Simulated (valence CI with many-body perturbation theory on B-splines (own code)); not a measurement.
**Which ion has this spectrum?**

A relativistic CI+MBPT calculation for an atom or ion with 23 electrons gives these levels (cm⁻¹):

| J | Parity | E | g |
| --- | --- | --- | --- |
| 5/2 | even | 0 | 1.22 |
| 5/2 | even | 1319832 | 1.31 |
| 7/2 | even | 1429841 | 1.16 |
| 11/2 | even | 1433532 | 1.08 |
| 3/2 | even | 1457351 | 1.10 |
| 9/2 | even | 1501952 | 1.12 |
| 5/2 | even | 1549283 | 1.11 |
| 7/2 | even | 1590603 | 1.05 |
| 1/2 | even | 1607841 | 1.70 |
| 3/2 | even | 1797739 | 0.80 |
| 5/2 | even | 2738036 | 1.33 |
| 11/2 | even | 2823316 | 1.08 |
| 7/2 | even | 2829544 | 1.20 |
| 9/2 | even | 2847553 | 1.13 |

The energies are calculated, and their last digits are not significant.

Task: Which is it?
A. Np70+
B. Ac66+
C. Th67+
D. Fr64+

Result: C. Th67+, ground level (3d3/2^4 3d5/2) J=5/2.

The run behind this took 42 s on one thread of Intel Xeon at 2.3 GHz. The host was shared with other jobs, which can slow a run.
